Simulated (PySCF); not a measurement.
Species: cis-NiI2(CO)2, C2I2NiO2 (triplet state).
Cartesian coordinates in Å at the PBE0-D3(BJ)/def2-SVP level; atoms count from 1:
```
atom  x, y, z in Å
Ni1    0.4061    0.4359    0.1364
I2     1.5384    1.1927   -1.9453
I3     0.3798    0.8553    2.5892
C4    -1.4655    0.6564   -0.3096
O5    -2.5355    0.9050   -0.5552
C6     0.6937   -1.4789    0.0511
O7     0.9830   -2.5666    0.0333
```

Method used: PBE0-D3(BJ)/def2-SVP geometry optimisation, gas phase, def2 core potentials past Kr in PySCF 2.14.0.

Which atoms are bound to Ni1, and at what distances?

4 atoms: C4 1.937 Å, C6 1.938 Å, I2 2.488 Å, I3 2.489 Å. The nearest atom not counted as bound is O5, at 3.06 Å (others tie with it).

List the angles at Ni1.

```csv
angle,degrees,distance of the outer atoms (Å)
I2–Ni1–I3,141.1,4.69
C4–Ni1–C6,104.2,3.06
I2–Ni1–C4,102.3,3.46
I3–Ni1–C6,102.2,3.46
I3–Ni1–C4,101.4,3.44
I2–Ni1–C6,101.3,3.44
```

Describe the arrangement about Ni1 in numbers.

Angles from 101.3° to 141.1°; τ4 = (360° − α − β)/141° = 0.81 with α and β the two widest (0 for a square, 1 for a tetrahedron). Differences among atoms that C2v makes equivalent are scatter left by the optimiser.

What are the other bond lengths?

C4–O5, C6–O7 1.126 Å.

Give some angles away from the centre.

Ni1–C4–O5 173.8°.

What are the rotational constants (commonest isotopes, rigid rotor)?

A = 969.8, B = 306.0, C = 303.7 MHz: a near-prolate asymmetric top.

Point group: C2v (every atom within 0.08 Å of its image). Charge 0, triplet. ⟨S²⟩ = 2.012 (exact for a triplet: 2.00). No PBE0-D3(BJ)/def2-SVP frequencies stand behind this structure, so it isn't proved a minimum.

Time: 2.2 min wall. Hardware: x86-64 server, one thread, no GPU, on a shared host. This is the geometry optimisation.

Neither the SCF state along the optimisation nor the shape of the open-shell metal species was proved the lowest: other solutions of the same spin, or a structure of lower symmetry, can lie below.
